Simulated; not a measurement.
Values are calculated unless marked as measured or tabulated.
All-electron atom: Pb II in [Xe] 4f14 5d10 6s1 6p2 (not the ground configuration). Level of theory: scalar-relativistic Kohn-Sham, SCAN, spin-unpolarised, spherical densities, finite nucleus; meta-GGA in the generalised Kohn-Sham scheme; Fermi nuclear charge, rms radius 5.5012 fm (a radial shooting solver on a logarithmic mesh with Libxc functionals).

Normalised radial functions P(r) = r R(r), r in bohr:

r,5d,6s,6p
0.0008282,0.0000,0.0295,0.0006
0.0009641,0.0000,0.0329,0.0008
0.001131,0.0000,0.0368,0.0011
0.001317,0.0000,0.0408,0.0014
0.001533,0.0000,0.0451,0.0018
0.001785,0.0001,0.0497,0.0023
0.002078,0.0001,0.0545,0.0029
0.002419,0.0001,0.0594,0.0037
0.002816,0.0002,0.0644,0.0048
0.003305,0.0003,0.0695,0.0062
0.003848,0.0004,0.0740,0.0078
0.004479,0.0006,0.0779,0.0100
0.005215,0.0009,0.0809,0.0126
0.006071,0.0014,0.0825,0.0160
0.007067,0.0020,0.0822,0.0200
0.008228,0.0030,0.0795,0.0250
0.009655,0.0046,0.0733,0.0314
0.01124,0.0068,0.0637,0.0385
0.01309,0.0100,0.0499,0.0467
0.01523,0.0145,0.0315,0.0559
0.01773,0.0210,0.0087,0.0658
0.02065,0.0302,-0.0180,0.0758
0.02403,0.0427,-0.0471,0.0852
0.0282,0.0608,-0.0779,0.0928
0.03283,0.0836,-0.1037,0.0963
0.03822,0.1126,-0.1216,0.0941
0.0445,0.1482,-0.1266,0.0842
0.0518,0.1899,-0.1142,0.0647
0.06031,0.2354,-0.0816,0.0350
0.07021,0.2805,-0.0292,-0.0040
0.08239,0.3198,0.0408,-0.0508
0.09592,0.3391,0.1089,-0.0935
0.1117,0.3291,0.1616,-0.1250
0.13,0.2792,0.1802,-0.1346
0.1513,0.1828,0.1506,-0.1139
0.1762,0.0420,0.0705,-0.0607
0.2051,-0.1298,-0.0459,0.0183
0.2407,-0.3111,-0.1702,0.1084
0.2802,-0.4443,-0.2461,0.1740
0.3262,-0.4998,-0.2438,0.1942
0.3797,-0.4491,-0.1503,0.1538
0.4421,-0.2861,0.0149,0.0558
0.5146,-0.0301,0.2028,-0.0773
0.5991,0.2763,0.3490,-0.2084
0.7031,0.5875,0.3924,-0.2966
0.8185,0.8227,0.3026,-0.3032
0.9529,0.9609,0.1027,-0.2253
1.109,0.9861,-0.1568,-0.0763
1.291,0.9154,-0.4191,0.1170
1.503,0.7815,-0.6394,0.3259
1.75,0.6160,-0.7602,0.4990
2.054,0.4401,-0.7735,0.6195
2.391,0.2943,-0.6983,0.6663
2.784,0.1810,-0.5675,0.6458
3.24,0.1017,-0.4155,0.5688
3.772,0.0515,-0.2722,0.4550
4.392,0.0228,-0.1567,0.3288
5.113,0.0085,-0.0774,0.2128
6,0.0024,-0.0306,0.1178
6.985,0.0006,-0.0104,0.0582
8.131,0.0001,-0.0029,0.0247
9.466,0.0000,-0.0006,0.0088

5d: eigenvalue -31.112 eV, 2 radial nodes at r = 0.183, 0.523 bohr, <r> = 1.29 bohr, 90 % of the charge inside 1.96 bohr. 6s: eigenvalue -20.954 eV, 5 radial nodes at r = 0.0187, 0.0753, 0.194, 0.437, 1.01 bohr, <r> = 2.24 bohr, 90 % of the charge inside 3.26 bohr. 6p: eigenvalue -10.896 eV, 4 radial nodes at r = 0.0692, 0.199, 0.473, 1.18 bohr, <r> = 2.89 bohr, 90 % of the charge inside 4.27 bohr.

The calculation behind this took 0.31 s on one thread (processor not recorded).
